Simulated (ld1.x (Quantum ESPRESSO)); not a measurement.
Plane-wave convergence, PAW potential for hydrogen (H)

```json
{"Element": "H (Z = 1)", "Generator": "ld1.x (Quantum ESPRESSO) 7.5", "Type": "PAW", "Functional": "LDA (PZ)", "Relativity": "scalar-relativistic", "Frozen core": "none", "Valence charge": "1", "Reference configuration": "1s1", "Partial waves": "1s (bound): rcut 0.70, rcutus 0.95 bohr; 1s channel at -0.05 Ry: rcut 0.70, rcutus 0.95 bohr", "Local potential": "all-electron potential smoothed inside 0.80 bohr (lloc = -1)", "Core correction": "none", "Augmentation charge": "PSQ, inside the norm-conserving radii"}
```

The pseudo-atom Hamiltonian at the reference potential is diagonalised in spherical Bessel functions j_l(qr) that vanish at 20 bohr, with q² up to the cutoff. All-electron valence levels (Ry): 1s -0.4673.

How do the lowest levels (Ry) of each channel move with the cutoff, and are there ghosts?

| cutoff (Ry) | s #1 | s #2 | p #1 | d #1 | f #1 | f #2 | Σ f·Δε (mRy) |
| --- | --- | --- | --- | --- | --- | --- | --- |
| 8 | -0.4215 | 0.0146 | 0.0306 | 0.0775 | 0.1194 | 0.2598 | 45.9 |
| 10 | -0.4339 | 0.0140 | 0.0306 | 0.0775 | 0.1194 | 0.2598 | 33.4 |
| 12 | -0.4433 | 0.0135 | 0.0306 | 0.0775 | 0.1194 | 0.2598 | 24.0 |
| 15 | -0.4504 | 0.0131 | 0.0306 | 0.0775 | 0.1194 | 0.2598 | 16.9 |
| 18 | -0.4576 | 0.0128 | 0.0306 | 0.0775 | 0.1194 | 0.2598 | 9.7 |
| 21 | -0.4608 | 0.0126 | 0.0306 | 0.0775 | 0.1194 | 0.2598 | 6.5 |
| 30 | -0.4652 | 0.0124 | 0.0306 | 0.0775 | 0.1194 | 0.2598 | 2.2 |
| 35 | -0.4663 | 0.0124 | 0.0305 | 0.0775 | 0.1194 | 0.2598 | 1.0 |
| 40 | -0.4669 | 0.0123 | 0.0305 | 0.0775 | 0.1194 | 0.2598 | 0.4 |
| 45 | -0.4671 | 0.0123 | 0.0305 | 0.0775 | 0.1194 | 0.2598 | 0.2 |
| 50 | -0.4672 | 0.0123 | 0.0305 | 0.0775 | 0.1194 | 0.2598 | 0.1 |
| 400 | -0.4673 | 0.0123 | 0.0305 | 0.0775 | 0.1194 | 0.2598 | 0.0 |

Result: no extra level below or beside the all-electron valence levels (s, p, d, f tested); 10 mRy is reached at 18 Ry and 1 mRy at 40 Ry.

Cost: the run behind this took 0.41 s of wall time on one thread (processor not recorded).
